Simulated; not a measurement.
Program: an electronic-structure code.

The input (input.yaml):

```yaml
crystal:
  periodic: [false, false, false]
  atoms:
    - { symbol: C, position_ang: [0.734337, -1.474183, -2.577295] }
    - { symbol: Si, position_ang: [0.974821, -0.405808, -1.066477] }
    - { symbol: O, position_ang: [-0.546725, 0.184492, -0.616285] }
    - { symbol: Si, position_ang: [-0.631672, 1.274252, 0.68162] }
    - { symbol: O, position_ang: [-2.129156, 2.076424, 0.481668] }
    - { symbol: Si, position_ang: [-0.413588, 0.244656, 2.696538] }
    - { symbol: H, position_ang: [0.307203, -0.901878, -3.406432] }
    - { symbol: H, position_ang: [0.062909, -2.313122, -2.370352] }
    - { symbol: H, position_ang: [1.690545, -1.886764, -2.913761] }
    - { symbol: H, position_ang: [1.565096, -1.194675, 0.000209] }
    - { symbol: H, position_ang: [1.895631, 0.676201, -1.363813] }
    - { symbol: H, position_ang: [0.354448, 2.334512, 0.559663] }
    - { symbol: H, position_ang: [-2.809749, 1.322874, 0.445119] }
    - { symbol: H, position_ang: [0.913028, -0.301787, 2.863427] }
    - { symbol: H, position_ang: [-0.635907, 1.181417, 3.772713] }
    - { symbol: H, position_ang: [-1.354121, -0.839314, 2.857757] }
magnetization:
  spin_polarized: true
  initial_magnetization: 1
basis:
  gaussian: { orbitals: STO-3G }
hamiltonian:
  xc: pbe0
neb:
  order_check: false
  images: 5
  f_tol: 0.05
  max_iterations: 8
  final_atoms:
    - { symbol: C, position_ang: [1.31249616, -0.93576209, -2.14177908] }
    - { symbol: Si, position_ang: [0.77791573, -1.39047386, -0.35595692] }
    - { symbol: O, position_ang: [-0.81873977, -0.34817917, -0.48624615] }
    - { symbol: Si, position_ang: [-0.52712929, 1.10789369, 0.45727469] }
    - { symbol: O, position_ang: [-1.92879299, 2.03479335, 0.17942856] }
    - { symbol: Si, position_ang: [-0.06093824, 0.42222681, 2.55639391] }
    - { symbol: H, position_ang: [1.78999989, 0.04832546, -2.218076] }
    - { symbol: H, position_ang: [0.48805133, -0.94814557, -2.86854266] }
    - { symbol: H, position_ang: [2.048128, -1.66255782, -2.50439895] }
    - { symbol: H, position_ang: [0.05860965, -2.61302452, -0.78595228] }
    - { symbol: H, position_ang: [-1.10300767, -0.11587743, -1.42857711] }
    - { symbol: H, position_ang: [0.5136065, 1.86472383, -0.20715722] }
    - { symbol: H, position_ang: [-2.64707813, 1.63218122, 0.77274023] }
    - { symbol: H, position_ang: [1.36331069, 0.40056253, 2.77765234] }
    - { symbol: H, position_ang: [-0.64919291, 1.35538852, 3.49222899] }
    - { symbol: H, position_ang: [-0.64013895, -0.87477797, 2.80526663] }
  initial_path:
    images:
      - { positions_ang: [[0.734337, -1.474183, -2.577295], [0.974821, -0.405808, -1.066477], [-0.546725, 0.184492, -0.616285], [-0.631672, 1.274252, 0.68162], [-2.129156, 2.076424, 0.481668], [-0.413588, 0.244656, 2.696538], [0.307203, -0.901878, -3.406432], [0.062909, -2.313122, -2.370352], [1.690545, -1.886764, -2.913761], [1.565096, -1.194675, 0.000209], [1.895631, 0.676201, -1.363813], [0.354448, 2.334512, 0.559663], [-2.809749, 1.322874, 0.445119], [0.913028, -0.301787, 2.863427], [-0.635907, 1.181417, 3.772713], [-1.354121, -0.839314, 2.857757]] }
      - { positions_ang: [[0.76638102, -1.47675475, -2.59498715], [1.01811299, -0.46602648, -1.05713572], [-0.43959409, 0.22105971, -0.57980092], [-0.58670116, 1.2933219, 0.70374964], [-2.12977322, 1.99426926, 0.48590417], [-0.38257849, 0.26653749, 2.74146553], [0.39489096, -0.83903017, -3.41297423], [0.03642147, -2.24704909, -2.43510013], [1.68092829, -1.92111325, -2.91856034], [1.52714315, -1.32477811, 0.00800371], [1.4891843, 0.63922584, -1.36226547], [0.34781127, 2.39497411, 0.60207247], [-2.75965106, 1.34804734, 0.22767281], [0.96244691, -0.24882903, 2.919526], [-0.64584514, 1.19211371, 3.82978874], [-1.30207721, -0.84867148, 2.88693986]] }
      - { positions_ang: [[0.79842505, -1.4793265, -2.6126793], [1.06140498, -0.52624496, -1.04779443], [-0.33246317, 0.25762743, -0.54331684], [-0.54173032, 1.31239181, 0.72587928], [-2.13039045, 1.91211451, 0.49014035], [-0.35156898, 0.28841897, 2.78639306], [0.48257893, -0.77618235, -3.41951645], [0.00993395, -2.18097618, -2.49984825], [1.67131158, -1.9554625, -2.92335968], [1.4891903, -1.45488122, 0.01579842], [1.0827376, 0.60225067, -1.36071794], [0.34117454, 2.45543623, 0.64448195], [-2.70955312, 1.37322069, 0.01022663], [1.01186581, -0.19587106, 2.97562499], [-0.65578328, 1.20281042, 3.88686448], [-1.25003341, -0.85802896, 2.91612273]] }
      - { positions_ang: [[0.83046907, -1.48189825, -2.63037145], [1.10469697, -0.58646344, -1.03845315], [-0.22533226, 0.29419514, -0.50683276], [-0.49675949, 1.33146171, 0.74800892], [-2.13100767, 1.82995977, 0.49437652], [-0.32055947, 0.31030046, 2.8313206], [0.57026689, -0.71333452, -3.42605868], [-0.01655358, -2.11490326, -2.56459638], [1.66169487, -1.98981175, -2.92815902], [1.45123746, -1.58498433, 0.02359313], [0.6762909, 0.56527551, -1.3591704], [0.33453781, 2.51589834, 0.68689142], [-2.65945518, 1.39839403, -0.20721956], [1.06128472, -0.14291308, 3.03172399], [-0.66572142, 1.21350713, 3.94394022], [-1.19798962, -0.86738643, 2.94530559]] }
      - { positions_ang: [[0.99114477, -1.29985287, -2.46750732], [0.99576989, -0.85446691, -0.8109544], [-0.42313476, 0.08007037, -0.49997056], [-0.50688276, 1.25693904, 0.65109751], [-2.06360277, 1.89823763, 0.38939387], [-0.23401906, 0.34760924, 2.73967837], [0.97684456, -0.45944786, -3.02339778], [0.15164806, -1.72598403, -2.66591181], [1.79050591, -1.88072711, -2.78690566], [0.98702819, -1.9276644, -0.24625534], [0.08319138, 0.33822453, -1.38230597], [0.39422737, 2.29884017, 0.38887521], [-2.6553295, 1.47632309, 0.11943371], [1.16196004, 0.03824545, 2.94703344], [-0.66021192, 1.26080093, 3.79336981], [-1.0120394, -0.86985028, 2.89862593]] }
      - { positions_ang: [[1.15182046, -1.11780748, -2.3046432], [0.88684281, -1.12247039, -0.58345566], [-0.62093727, -0.1340544, -0.49310835], [-0.51700603, 1.18241636, 0.5541861], [-1.99619788, 1.96651549, 0.28441121], [-0.14747865, 0.38491803, 2.64803614], [1.38342222, -0.2055612, -2.62073689], [0.31984969, -1.3370648, -2.76722723], [1.91931696, -1.77164246, -2.64565231], [0.52281892, -2.27034446, -0.51610381], [-0.50990814, 0.11117355, -1.40544154], [0.45391694, 2.081782, 0.09085899], [-2.65120381, 1.55425216, 0.44608697], [1.26263537, 0.21940399, 2.86234289], [-0.65470241, 1.30809473, 3.6427994], [-0.82608918, -0.87231413, 2.85194628]] }
      - { positions_ang: [[1.31249616, -0.93576209, -2.14177908], [0.77791573, -1.39047386, -0.35595692], [-0.81873977, -0.34817917, -0.48624615], [-0.52712929, 1.10789369, 0.45727469], [-1.92879299, 2.03479335, 0.17942856], [-0.06093824, 0.42222681, 2.55639391], [1.78999989, 0.04832546, -2.218076], [0.48805133, -0.94814557, -2.86854266], [2.048128, -1.66255782, -2.50439895], [0.05860965, -2.61302452, -0.78595228], [-1.10300767, -0.11587743, -1.42857711], [0.5136065, 1.86472383, -0.20715722], [-2.64707813, 1.63218122, 0.77274023], [1.36331069, 0.40056253, 2.77765234], [-0.64919291, 1.35538852, 3.49222899], [-0.64013895, -0.87477797, 2.80526663]] }
```

Launched with:

```bash
$ dft run input.yaml --threads 1 --pin off --max-ram 2048MiB --backend cpu --events-out ev --progress --plain --runs-dir out
```

Problem. What does the program answer?

Solution. The program refused the input.

```
Error: a molecule whose nuclei and cores have a total charge of 74 cannot have a net charge of 0 together with 1 unpaired electrons
```

Run time: the PBE0/STO-3G path search behind this (16 atoms in its input) lasted 0.04 s of wall time on one thread of Intel Xeon at 2.7 GHz. The host was shared, so the time is rough. The program was a development build.
